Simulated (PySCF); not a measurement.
An unknown is described by computed data only.

Formula: C6H7O3P.

* UV, first state: lowest singlet excitation: 4.71 eV (263 nm, f = 0.267) [TDDFT CAM-B3LYP/def2-SVPD]
* Dipole: 2.41 D [CAM-B3LYP/def2-SVPD]
* Triplet: lowest triplet excitation (Tamm–Dancoff): 2.84 eV [TDA CAM-B3LYP/def2-SVPD]
* 1H NMR: chemical shifts (computed TMS as zero) by class: 8.04 (1 H), 3.76 (3 H), 2.41 (3 H) ppm [GIAO HF/pcSseg-1]
* Valence photoelectron: vertical ionisation energy: 9.02 eV [ΔSCF CAM-B3LYP/def2-SVPD]
* 13C NMR: chemical shifts (computed TMS as zero) by class: 197.9 (1 C), 166.5 (1 C), 158.1 (1 C), 143.4 (1 C), 48.9 (1 C), 12.6 (1 C) ppm [GIAO HF/pcSseg-1]
* Polarisability: 107.2 au [CAM-B3LYP/def2-SVPD]
* Rotational structure: rotational constants A, B, C: 3.104, 0.681, 0.562 GHz [PBE0-D3(BJ)/def2-SVP]

The electronic properties come from PySCF, for the isolated species, density fitting. Levels stand in brackets. One conformer (not necessarily the lowest) at the PBE0-D3(BJ)/def2-SVP geometry, without solvent, vibrations or thermal averaging. Each NMR value is the plain mean over a class of atoms that symmetry, rotation or inversion makes alike.

Task: Propose a structure and show how it fits.

Result: Numbering: `[CH3:1][O:2][C:3](=[O:4])[c:5]1[o:6][cH:7][c:8]([CH3:9])[p:10]1`. 6 carbons fall into 6 classes; from least to most shielded: substituted aromatic carbon [C5] (197.9 ppm), ester carbonyl carbon [C3] (166.5 ppm), aromatic CH next to a ring oxygen [C7] (158.1 ppm), substituted aromatic carbon [C8] (143.4 ppm), methoxy carbon [C1] (48.9 ppm), benzylic-type carbon [C9] (12.6 ppm). Hydrogen classes from least to most shielded: 1 H on an aromatic CH next to a ring oxygen, C7 (8.04 ppm), 3 H on a methoxy carbon, C1 (3.76 ppm), 3 H on a benzylic-type carbon, C9 (2.41 ppm). S1 is mainly HOMO→LUMO (weight 0.95); the largest Löwdin shares of the orbital it empties are 0.31 on a substituted aromatic carbon, 0.20 on the phosphorus bonded to 2 C, 0.17 on the aromatic CH next to a ring oxygen and 0.08 on a substituted aromatic carbon, of the orbital it fills 0.30 on the phosphorus bonded to 2 C, 0.18 on a substituted aromatic carbon, 0.11 on the ester carbonyl carbon and 0.10 on the ester carbonyl oxygen. By its constants the optimised geometry is an asymmetric top. Structure: `COC(=O)C1=PC(C)=CO1`. Computed isomers that give other values at the same levels: `COC(=O)c1pcoc1C` (rotational constant A: 1.949 GHz; this holds for the one conformer computed). The assignments are read from this structure; whether some other isomer fits the data as well wasn't checked.

The values belong to the conformer `[CH3:1][O:2][C:3](=[O:4])[c:5]1[o:6][cH:7][c:8]([CH3:9])[p:10]1`: C1–O2–C3–O4 0°, O2–C3–C5–O6 179°.

Wall-clock times with 17 atoms in the input: HF/pcSseg-1 NMR shielding, 18 s; PBE0-D3(BJ)/def2-SVP geometry optimisation (2 runs), 1.9 to 3.1 min each; TDDFT CAM-B3LYP/def2-SVPD, 5.8 min. They ran on one thread of Arm Neoverse V2. Each time covers all that its run computed. The hosts were shared, so the times are rough.
